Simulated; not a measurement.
Results of a calculation; reference values are marked as such.
Correlation energies from several functionals, in hartree. Species: N [He] 2s2 2p3; As [Ar] 3d10 4s2 4p3; Al+ [Ne] 3s2; Au+ [Xe] 4f14 5d10. Code: a radial shooting solver on a logarithmic mesh with Libxc functionals. Model: non-relativistic Kohn-Sham, exchange-only LDA, spin-polarised, spherical densities, point nucleus. Every spin shell is full or empty, so the densities are truly spherical. Functionals are evaluated on that one density, not self-consistently.

| functional | N | As | Al+ | Au+ |
|---|---|---|---|---|
| PW92 | -0.42459 | -2.9243 | -0.92940 | -8.1702 |
| Wigner | -0.26674 | -1.6696 | -0.61549 | -4.2337 |
| PBEsol | -0.21330 | -1.7819 | -0.49926 | -5.3836 |
| P86 | -0.19449 | -1.7695 | -0.47916 | -5.4003 |
| AM05 | -0.37827 | -2.6992 | -0.83614 | -7.6986 |
| OP (B88) | -0.19229 | -1.4948 | -0.46271 | -4.1825 |
| revTPSS | -0.19039 | -1.5824 | -0.43886 | -4.8487 |
| B95 | -0.18921 | -1.8563 | -0.49387 | -5.9625 |

Run times: 4 timed runs behind this took 0.08 to 0.26 s of wall time each, on one thread of Arm Neoverse V2. The hosts were shared, so the times are rough.
